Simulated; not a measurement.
Reaction (cleavage of the Si–Al bond): `C[O][Al]([NH2])[SiH3]` + `B[Si](O)(F)Cl` → `B[Si](F)(Cl)O[SiH3]` + `C[O][AlH][NH2]`

Gas-phase electronic energies from the program, PBE0-D4/def2-TZVP geometries. CBS: MP2 limit from def2 TZ/QZ plus the TZ coupled-cluster correction, frozen cores. This one scheme is used for every species. DFT in def2-TZVPP. One conformer a species, not always the lowest.

`C[O][Al]([NH2])[SiH3]`:

Cartesian coordinates in Å:
```
C 0.903 0.471 2.123
O -0.306 0.385 1.433
Al -0.741 0.015 -0.157
N -2.461 0.045 -0.540
Si 0.942 -0.536 -1.842
H 1.772 0.243 1.490
H 1.039 1.480 2.527
H 0.910 -0.230 2.965
H -3.197 0.264 0.111
H -2.842 -0.158 -1.450
H 0.329 -0.829 -3.169
H 1.910 0.582 -2.039
H 1.742 -1.733 -1.450
```

`B[Si](O)(F)Cl`:

Z-matrix (Å, degrees):
```
Si
O 1 1.624
F 1 1.594 2 108.7
B 1 1.994 2 112.3 3 128.0
Cl 1 2.059 2 111.3 3 -115.6
H 2 0.960 1 119.5 3 51.1
H 4 1.193 1 120.7 2 -150.9
H 4 1.193 1 120.1 2 33.8
```

`B[Si](F)(Cl)O[SiH3]`:

Cartesian coordinates in Å:
```
B 0.504 -1.618 1.860
Si 0.428 0.118 0.881
F 1.779 0.957 0.956
Cl -0.986 1.200 1.912
O 0.008 -0.001 -0.669
Si -0.557 0.745 -2.024
H -0.268 -2.487 1.591
H 1.258 -1.779 2.771
H 0.448 0.582 -3.101
H -1.830 0.096 -2.420
H -0.785 2.186 -1.757
```

`C[O][AlH][NH2]`:

```xyz
10

C     1.524    0.562   -1.113
O     0.528   -0.190   -0.490
Al   -0.695    0.149    0.621
N    -1.733   -1.187    1.112
H     1.399    0.532   -2.201
H     1.515    1.616   -0.803
H     2.512    0.152   -0.878
H    -0.904    1.602    1.202
H    -2.492   -1.102    1.768
H    -1.653   -2.135    0.782
```

```json
{"level": "r2SCAN-D4", "ΔE (kJ/mol)": "-85.9"}
{"level": "ωB97X-V", "ΔE (kJ/mol)": "-92.0"}
{"level": "PBE", "ΔE (kJ/mol)": "-64.3"}
{"level": "CCSD/def2-TZVPP", "ΔE (kJ/mol)": "-96.3"}
{"level": "HF/def2-QZVPP", "ΔE (kJ/mol)": "-124.7"}
{"level": "MP2/def2-QZVPP", "ΔE (kJ/mol)": "-103.3"}
{"level": "MP2/CBS(def2)", "ΔE (kJ/mol)": "-102.8"}
{"level": "CCSD/CBS(def2)", "ΔE (kJ/mol)": "-98.0"}
```

**Question.** What does CCSD(T)/CBS give? (Best estimate.)

**Answer.** The calculation gave: -94.0 kJ/mol. The listed levels differ from it by 8.1, 2.0, 29.7, -2.3, -30.7, -9.3, -8.8, -4.0 kJ/mol.

Largest T1 diagnostic among the species: 0.013.

In def2-TZVPP, CCSD(T) changes the Hartree–Fock value by +29.2 kJ/mol (the triples alone add +4.0 kJ/mol) and MP2 changes it by +20.3 kJ/mol. From PBE to PBE0 (25 % exact exchange), in def2-TZVPP and without D4, ΔE moves by −9.5 kJ/mol.

CCSD(T)/CBS has its own doubt, a few kJ/mol and more with outer-core shells, so smaller differences from it don't rank the levels.

Wall-clock times of runs on species here (8 to 13 atoms): PBE0-D4/def2-TZVPP single point (4 runs), 4.1 to 5.5 s each on 2 to 4 threads; r2SCAN-D4/def2-TZVPP single point (4 runs), 6.5 to 10 s each on 2 to 4 threads; CCSD(T)/def2-QZVPP single point, 30 s on one NVIDIA H100 GPU, with 2 threads; MP2/def2-QZVPP single point (3 runs), 21 to 32 s each on 2 to 4 threads; PBE0-D4/def2-TZVP vibrational analysis, 2.4 min on 2 threads; CCSD(T)/def2-TZVPP single point (4 runs), 11 s to 5.9 min each on 2 to 4 threads, plus one NVIDIA H100 GPU for one of the runs. They ran on various AMD EPYC and Arm Neoverse processors (where recorded). Some hosts and some GPUs were shared with other jobs. The program was a development build.
